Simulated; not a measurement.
Vertical singlet–triplet gap (eV) of eight silicon and germanium compounds: PBE beside CAM-B3LYP, computed with an electronic-structure code for isolated molecules in the bases named; differences from unrounded values. The eight are the first of their class met in an unordered collection, after screening for sound electronic states; none was chosen by its value. Functionals give these values as differences of separate SCF runs (ΔSCF), EOM-CCSD as a root; each molecule has one DFT geometry for both levels.

| molecule | basis | CAM-B3LYP |
|---|---|---|
| methyl(silyloxy)silane (CH₈OSi₂), SMILES C[SiH2]O[SiH3] | def2-SVPD | 7.23 |
| C3H12OSi2, SMILES C[SiH2][C@H]([SiH3])CO | def2-SVPD | 6.99 |
| 3-ethenylsiletane (C5H10Si), SMILES C=CC1C[SiH2]C1 | def2-SVPD | 4.33 |
| CH9NSi4, SMILES C1[Si@@H]([SiH2]N=1)[SiH2][SiH3] | def2-SVPD | 2.91 |
| C2H4FNOSi, SMILES N(=C=O)[SiH2]CF | def2-TZVPD | 6.65 |
| C3H6OSi, SMILES C1=C[SiH2]CO1 | def2-SVPD | 4.06 |
| chloro(silylmethyl)silane (CH₇ClSi₂), SMILES [SiH3]C[SiH2]Cl | def2-SVPD | 7.40 |
| C3H10OSi2, SMILES C[Si](C)([SiH3])C=O | def2-SVPD | 2.49 |

Estimate the PBE values and say how PBE differs from CAM-B3LYP over the set. (Estimate from the structure and the level; the computed values follow.)


```json
[
 {"molecule": "methyl(silyloxy)silane (CH₈OSi₂), SMILES C[SiH2]O[SiH3]", "PBE": "6.14", "difference": "-1.09"},
 {"molecule": "C3H12OSi2, SMILES C[SiH2][C@H]([SiH3])CO", "PBE": "6.38", "difference": "-0.61"},
 {"molecule": "3-ethenylsiletane (C5H10Si), SMILES C=CC1C[SiH2]C1", "PBE": "4.32", "difference": "-0.01"},
 {"molecule": "CH9NSi4, SMILES C1[Si@@H]([SiH2]N=1)[SiH2][SiH3]", "PBE": "2.80", "difference": "-0.11"},
 {"molecule": "C2H4FNOSi, SMILES N(=C=O)[SiH2]CF", "PBE": "6.05", "difference": "-0.60"},
 {"molecule": "C3H6OSi, SMILES C1=C[SiH2]CO1", "PBE": "4.05", "difference": "-0.01"},
 {"molecule": "chloro(silylmethyl)silane (CH₇ClSi₂), SMILES [SiH3]C[SiH2]Cl", "PBE": "6.49", "difference": "-0.91"},
 {"molecule": "C3H10OSi2, SMILES C[Si](C)([SiH3])C=O", "PBE": "2.37", "difference": "-0.12"}
]
```
PBE lies below CAM-B3LYP in 8 and above it in 0 of the eight; the mean signed difference is -0.43 and the largest -1.09 eV.
